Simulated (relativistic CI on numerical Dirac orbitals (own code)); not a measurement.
Calculated at this level of theory: Dirac-Coulomb-Breit CI, separate exchange-only KLI orbitals for each configuration, model QED, unscaled Slater integrals (own radial code, finite nucleus).

The strongest absorption lines from the ground level of an ion, among the configurations computed and to levels below about 706 eV (vacuum wavelength in Å, gf): 21.628 (0.95), 21.693 (5.6), 21.781 (3.6), 21.886 (0.8), 22.107 (5.9), 25.835 (0.45), 26.584 (0.32), 29.845 (0.38).

(1) Which ion is it?
A. Rg⁷⁰⁺
B. Ts⁷⁶⁺
C. Es⁵⁸⁺
D. Db⁶⁴⁺

Results:

(1) A. Rg⁷⁰⁺ has 41 electrons and the ground level 4s²4p⁶4d⁵ ²D5/2; the strongest line goes to 4s²4p⁶4d⁴4f ⁴D°7/2. The pattern of lines fixes the number of electrons, and along that sequence the line energies rise steadily with the charge (about as its square where n changes within one kind of shell, about linearly where n is kept but much faster in heavy ions where fine structure, which grows about as Z⁴, sets the gap, and irregularly where shells cross), which fixes Z. Configurations outside the model, such as inner-shell arrays, can give stronger lines. At this charge energies of transitions that change n are usually good to better than 1 %, and those within a shell (Δn = 0) to a few per cent.

LS names give the leading component of a level, which can be under half, so a name can repeat, a term be missing and a line seem to break the LS rules.

Cost: the run behind this took 1.8 s (wall time) on one thread of Arm Neoverse N1. The host was shared with other jobs.
